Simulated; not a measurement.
Og I, 118 electrons, occupied as [Rn] 5f14 6d10 7s2 7p6 (a chosen configuration; the ground configuration is not known).

Calculated with a radial shooting solver on a logarithmic mesh with Libxc functionals: Dirac Kohn-Sham, BLYP, spin-unpolarised, spherical densities, finite nucleus; Fermi nuclear charge, rms radius 6.14 fm (estimated from 0.836 A^(1/3) + 0.57 fm).

Energy parts (eV):
| part | energy |
|---|---|
| total | -1492392.50 |
| kinetic | 2280982.71 |
| electron-nucleus | -4271553.88 |
| Hartree | 519610.35 |
| exchange-correlation | -21431.69 |

Orbitals (lengths in bohr, moments of r in powers of bohr; r(max) is where P^2 peaks):
orbital  occ.  eigenvalue (eV)    r(max)      <r^4>  small-component weight
1s1/2       2        -221567.7  0.004508  4.395e-08                2.36e-01
2s1/2       2        -46275.72   0.03106  5.036e-06                5.92e-02
2p1/2       2        -45394.99   0.01921  2.486e-06                6.05e-02
2p3/2       4        -30617.42   0.03246  9.221e-06                4.34e-02
3s1/2       2        -12566.16   0.09047  0.0001849                2.09e-02
3p1/2       2        -12073.71   0.08143  0.0001448                2.11e-02
3p3/2       4        -8466.892    0.1069  0.0003706                1.60e-02
3d3/2       4        -7634.259   0.08035  0.0002200                1.60e-02
3d5/2       6        -7064.467   0.08634  0.0002753                1.50e-02
4s1/2       2        -3698.149    0.2010   0.003454                8.26e-03
4p1/2       2        -3442.534    0.1945   0.003245                8.24e-03
4p3/2       4        -2396.456    0.2405   0.007204                6.28e-03
4d3/2       4        -1986.236    0.2265   0.006681                6.04e-03
4d5/2       6        -1828.404    0.2378   0.008001                5.66e-03
4f5/2       6        -1292.530    0.1928   0.006263                5.30e-03
4f7/2       8        -1245.295    0.1975   0.006806                5.15e-03
5s1/2       2        -1021.331    0.3979    0.04803                3.23e-03
5p1/2       2        -901.5158    0.3988    0.05086                3.14e-03
5p3/2       4        -589.9526    0.4831     0.1100                2.33e-03
5d3/2       4        -412.2367    0.4949     0.1379                2.08e-03
5d5/2       6        -370.0957    0.5173     0.1656                1.93e-03
5f5/2       6        -156.7758    0.5416     0.2852                1.51e-03
5f7/2       8        -146.9813    0.5531     0.3129                1.45e-03
6s1/2       2        -217.9833    0.7705     0.7218                1.06e-03
6p1/2       2        -170.8196    0.7983     0.8915                9.65e-04
6p3/2       4         -96.3618    0.9831      2.190                6.41e-04
6d3/2       4         -38.9596     1.118      4.965                4.46e-04
6d5/2       6         -32.0035     1.180      6.484                3.95e-04
7s1/2       2         -26.8102     1.628      19.55                2.25e-04
7p1/2       2         -14.4639     1.811      37.94                1.66e-04
7p3/2       4          -5.3624     2.459      177.0                7.57e-05

The highest occupied level is 7p3/2 at -5.362 eV. The density falls to 0.001 e/bohr^3 at r = 4.89 bohr. The electron density at the nucleus is 6.104e+07 e/bohr^3. Summed over all electrons, <r^2> = 99.42 bohr^2, which gives a Langevin (diamagnetic) susceptibility term of -78.7 x 10^-6 cm^3/mol.

Run on one thread of a shared host, so times are rough (Arm Neoverse N1): 0.27 s of CPU time, 0.27 s wall, 14 iterations on 2440 mesh points.
